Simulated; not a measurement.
Coulomb parameter of the 5f shell of neutral curium in the model configuration [Rn] 5f7 6d1 7s2, as a second difference U = [E(n + 0.25) + E(n - 0.25) - 2 E(n)] / (0.25)^2 with all orbitals relaxed. "Bare": the charge of the atom changes with n. "Screened": the 6d shell takes up the change at fixed total charge, which measures U(5f,5f) + U(6d,6d) - 2 U(5f,6d). Calculated with a radial shooting solver on a logarithmic mesh with Libxc functionals: scalar-relativistic Kohn-Sham, BLYP, spin-unpolarised, spherical densities, finite nucleus; Fermi nuclear charge, rms radius 5.8153 fm.

case                     configuration  E - E(n) (eV)
start                 [Rn] 5f7 6d1 7s2          0.000
bare +0.25         [Rn] 5f7.25 6d1 7s2         -1.343
bare -0.25         [Rn] 5f6.75 6d1 7s2          1.988
screened +0.25  [Rn] 5f7.25 6d0.75 7s2         -1.095
screened -0.25  [Rn] 5f6.75 6d1.25 7s2          1.274

U(bare) = 10.313 eV, U(screened by 6d) = 2.868 eV, against the Slater integral F0(5f,5f) = 20.262 eV with frozen orbitals. The step up makes a negative ion, whose loosely bound charge lowers the bare value.

Time and hardware: 5 timed runs behind this needed 0.15 to 0.16 s of wall time each (median 0.16 s), on one thread (processor not recorded).
